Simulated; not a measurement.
Consider the formal loss of a carbene: `FCC(F)Br` → `FCBr` + `[CH]F`.

Program: an electronic-structure code. Geometries: PBE0-D4/def2-TZVP. ΔE: electronic, gas phase. CCSD(T)/CBS adds triple-zeta CCSD(T) − MP2 to the extrapolated MP2 energy (def2 sets, frozen cores). This one scheme is used for every species. DFT in def2-TZVPP. For Br outer-core shells are correlated without core-valence functions, which leaves a few kJ/mol of doubt a bond. Scalar relativity is left out up to krypton. Each species was taken in one conformer, which may not be the lowest.

`FCC(F)Br`:

Cartesian coordinates in Å:
```
F -1.586 0.718 -0.362
C -0.552 -0.157 -0.564
C 0.592 0.178 0.363
F 1.647 -0.609 0.034
Br 0.110 -0.121 2.216
H -0.199 -0.055 -1.595
H -0.898 -1.179 -0.390
H 0.886 1.226 0.297
```

`FCBr`:

```xyz
5

F    -0.370   -0.911    0.962
C    -0.168    0.031    0.015
Br    1.691    0.076   -0.519
H    -0.747   -0.210   -0.875
H    -0.406    1.014    0.417
```

`[CH]F`:

Cartesian coordinates in Å:
```
C 0.082 0.439 -0.244
F -0.725 -0.562 -0.436
H 0.643 0.123 0.680
```

| species | PBE-D4 energy (Eh) |
| --- | --- |
| `FCC(F)Br` | -2851.29487 |
| `FCBr` | -2712.82772 |
| `[CH]F` | -138.31870 |

**Question.** Work out ΔE.

**Answer.** ΔE = (-2712.82772) + (-138.31870) − (-2851.29487) = 0.14845 Eh = +93.2 kcal/mol. CCSD(T)/CBS gives +90.2 kcal/mol.

Largest T1 diagnostic among the species: 0.018.

The D4 term adds +2.6 kcal/mol with B3LYP and +1.4 kcal/mol with PBE0; it sums over pairs of atoms, weighted by their polarisabilities, and B3LYP, whose exchange is more repulsive, gets the larger term. In def2-TZVPP, CCSD(T) changes the Hartree–Fock value by +9.7 kcal/mol (the triples alone add +0.7 kcal/mol) and MP2 changes it by +16.2 kcal/mol.

B3LYP here is the variant with VWN-RPA as its local correlation; programs differ in this.

Wall times of runs on species here (3 to 8 atoms): PBE-D4/def2-TZVPP single point (3 runs), 0.75 to 1.6 s each on 2 to 4 threads; PBE0-D4/def2-TZVPP single point (3 runs), 0.71 to 2 s each on 2 to 4 threads; CCSD(T)/def2-TZVPP single point (3 runs), 1.8 s to 1.8 min each on 2 to 4 threads; PBE0-D4/def2-TZVP relaxation (3 runs), 6 to 22 s each on 2 to 4 threads; PBE0-D4/def2-TZVP vibrational analysis (2 runs), 5.5 to 14 s each on 2 threads. The processor was AMD EPYC 7B13 (where recorded). Some hosts were shared, and the program was a development build.
